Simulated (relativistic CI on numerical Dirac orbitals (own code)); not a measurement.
# Bk⁶⁺: computed level list

Computed by Dirac-Coulomb-Breit CI, KLI orbitals optimised for each configuration, model QED, valence Slater integrals scaled by 0.75 (own radial code, finite nucleus).

Configuration list (outside the closed core [Rn]): 5f⁵.

The lowest level is 5f⁵ ⁶H°5/2, with 50 % of that term; Hund's rules for 5f⁵ give ⁶H° with J = 5/2, in agreement.

| No. | Configuration | Term | J | E (cm⁻¹) | % | Next component (%) | Landé g | jj configuration (%) |
| --- | --- | --- | --- | --- | --- | --- | --- | --- |
| 1 | 5f⁵ | ⁶H° | 5/2 | 0.0 | 50 | 32 ⁴G° | 0.506 | 5f5/2^5 (67) |
| 2 | 5f⁵ | ⁶H° | 7/2 | 6785.4 | 71 | 22 ⁴G° | 0.886 | 5f5/2^4 5f7/2 (76) |
| 3 | 5f⁵ | ⁶F° | 5/2 | 10633.5 | 31 | 20 ⁶H° | 1.041 | 5f5/2^4 5f7/2 (60) |
| 4 | 5f⁵ | ⁶F° | 3/2 | 11360.7 | 56 | 25 ⁴F° | 0.919 | 5f5/2^4 5f7/2 (83) |
| 5 | 5f⁵ | ⁶H° | 9/2 | 12017.0 | 77 | 9 ⁴G° | 1.060 | 5f5/2^3 5f7/2^2 (54) |
| 6 | 5f⁵ | ⁶F° | 1/2 | 12469.6 | 72 | 21 ⁴D° | -0.447 | 5f5/2^4 5f7/2 (63) |
| 7 | 5f⁵ | ⁶H° | 11/2 | 15716.7 | 66 | 16 ⁴I° | 1.137 | 5f5/2^3 5f7/2^2 (43) |
| 8 | 5f⁵ | ⁶F° | 7/2 | 16381.9 | 55 | 20 ⁴F° | 1.277 | 5f5/2^3 5f7/2^2 (49) |
| 9 | 5f⁵ | ⁴I° | 15/2 | 17732.3 | 20 | 20 ⁴M° | 1.052 | 5f5/2^4 5f7/2 (85) |
| 10 | 5f⁵ | ⁶H° | 13/2 | 18201.8 | 46 | 26 ⁴I° | 1.151 | 5f5/2^4 5f7/2 (46) |
| 11 | 5f⁵ | ⁶F° | 9/2 | 20871.5 | 58 | 13 ⁴F° | 1.319 | 5f5/2^3 5f7/2^2 (39) |
| 12 | 5f⁵ | ⁶F° | 5/2 | 22209.9 | 46 | 18 ²F° | 1.012 | 5f5/2^3 5f7/2^2 (72) |
| 13 | 5f⁵ | ⁶H° | 15/2 | 24214.2 | 37 | 34 ⁴M° | 1.090 | 5f5/2^3 5f7/2^2 (76) |
| 14 | 5f⁵ | ⁶F° | 11/2 | 24508.1 | 35 | 22 ⁴G° | 1.218 | 5f5/2^4 5f7/2 (42) |
| 15 | 5f⁵ | ⁴F° | 3/2 | 24814.3 | 65 | 27 ⁶F° | 0.627 | 5f5/2^3 5f7/2^2 (80) |
| 16 | 5f⁵ | ⁴I° | 9/2 | 25303.6 | 53 | 20 ²H° | 0.885 | 5f5/2^3 5f7/2^2 (61) |
| 17 | 5f⁵ | ⁴L° | 13/2 | 25913.9 | 45 | 28 ⁶H° | 0.979 | 5f5/2^3 5f7/2^2 (47) |
| 18 | 5f⁵ | ⁴K° | 11/2 | 26090.3 | 38 | 25 ⁶F° | 1.060 | 5f5/2^3 5f7/2^2 (54) |
| 19 | 5f⁵ | ⁴P° | 5/2 | 26480.1 | 31 | 22 ⁶P° | 1.329 | 5f5/2^3 5f7/2^2 (56) |
| 20 | 5f⁵ | ⁴G° | 7/2 | 28534.3 | 40 | 20 ⁶F° | 1.035 | 5f5/2^3 5f7/2^2 (65) |
| 21 | 5f⁵ | ⁴M° | 17/2 | 29017.3 | 63 | 17 ⁴L° | 1.010 | 5f5/2^3 5f7/2^2 (96) |
| 22 | 5f⁵ | ²P° | 1/2 | 29142.5 | 66 | 18 ⁶F° | 0.410 | 5f5/2^3 5f7/2^2 (60) |
| 23 | 5f⁵ | ⁶P° | 3/2 | 30772.7 | 47 | 36 ⁴P° | 1.926 | 5f5/2^3 5f7/2^2 (66) |
| 24 | 5f⁵ | ⁴G° | 9/2 | 32547.1 | 43 | 31 ⁴H° | 1.062 | 5f5/2^3 5f7/2^2 (83) |
| 25 | 5f⁵ | ²G° | 7/2 | 32749.5 | 37 | 29 ⁴H° | 0.873 | 5f5/2^3 5f7/2^2 (47) |
| 26 | 5f⁵ | ⁴L° | 15/2 | 32775.0 | 51 | 27 ⁴K° | 1.004 | 5f5/2^3 5f7/2^2 (81) |
| 27 | 5f⁵ | ⁴M° | 19/2 | 33402.0 | 55 | 21 ²N° | 1.056 | 5f5/2^3 5f7/2^2 (77) |
| 28 | 5f⁵ | ⁴I° | 9/2 | 33936.2 | 29 | 19 ²G° | 1.031 | 5f5/2^4 5f7/2 (40) |
| 29 | 5f⁵ | ⁴H° | 11/2 | 34292.6 | 33 | 20 ⁴I° | 1.101 | 5f5/2^3 5f7/2^2 (64) |
| 30 | 5f⁵ | ⁴F° | 5/2 | 34550.5 | 46 | 31 ⁴G° | 0.866 | 5f5/2^3 5f7/2^2 (50) |
| 31 | 5f⁵ | ⁴K° | 13/2 | 34947.3 | 55 | 21 ²K° | 0.956 | 5f5/2^3 5f7/2^2 (75) |
| 32 | 5f⁵ | ⁴M° | 21/2 | 35077.7 | 44 | 40 ²N° | 1.074 | 5f5/2^3 5f7/2^2 (84) |
| 33 | 5f⁵ | ²M° | 17/2 | 35859.5 | 39 | 32 ⁴L° | 1.019 | 5f5/2^3 5f7/2^2 (89) |
| 34 | 5f⁵ | ⁶H° | 15/2 | 36223.6 | 29 | 27 ²K° | 1.093 | 5f5/2^2 5f7/2^3 (50) |
| 35 | 5f⁵ | ⁴I° | 13/2 | 36970.0 | 39 | 24 ⁴H° | 1.088 | 5f5/2^3 5f7/2^2 (80) |
| 36 | 5f⁵ | ⁴D° | 7/2 | 37024.3 | 39 | 31 ⁶P° | 1.427 | 5f5/2^3 5f7/2^2 (61) |
| 37 | 5f⁵ | ⁶P° | 5/2 | 37286.4 | 24 | 23 ²D° | 1.333 | 5f5/2^3 5f7/2^2 (45) |
| 38 | 5f⁵ | ⁴I° | 11/2 | 37812.1 | 52 | 23 ⁴K° | 0.969 | 5f5/2^2 5f7/2^3 (68) |
| 39 | 5f⁵ | ⁴D° | 3/2 | 38478.2 | 28 | 19 ⁴P° | 1.250 | 5f5/2^4 5f7/2 (44) |
| 40 | 5f⁵ | ⁴L° | 13/2 | 38594.7 | 21 | 19 ⁴I° | 1.056 | 5f5/2^3 5f7/2^2 (41) |
| 41 | 5f⁵ | ⁴F° | 9/2 | 39170.9 | 22 | 21 ⁴G° | 1.071 | 5f5/2^3 5f7/2^2 (49) |
| 42 | 5f⁵ | ⁴G° | 7/2 | 40100.4 | 55 | 15 ⁴H° | 1.005 | 5f5/2^3 5f7/2^2 (52) |
| 43 | 5f⁵ | ⁴G° | 5/2 | 40150.8 | 46 | 23 ²F° | 0.904 | 5f5/2^3 5f7/2^2 (48) |
| 44 | 5f⁵ | ²I° | 11/2 | 40383.8 | 25 | 20 ²H° | 1.059 | 5f5/2^3 5f7/2^2 (40) |
| 45 | 5f⁵ | ⁴F° | 7/2 | 41010.5 | 41 | 20 ²G° | 1.088 | 5f5/2^2 5f7/2^3 (47) |

Energies count from the lowest computed level; ° marks odd parity. Filled j subshells are mostly left out of the jj labels.

The mean weight of the leading LS term, summed over parents, in these 45 levels is 45 %, and that of the leading jj configuration (from the same eigenvectors) 61 %, so jj coupling describes them better and the LS labels are nominal.

One configuration and one scale for all Slater integrals: terms of lower spin can come out thousands of cm⁻¹ low, and their order can be wrong.

LS names give the leading component of a level, which can be under half, so a name can repeat, a term be missing and a line seem to break the LS rules.

The run behind this took 0.31 s on one thread (processor not recorded).
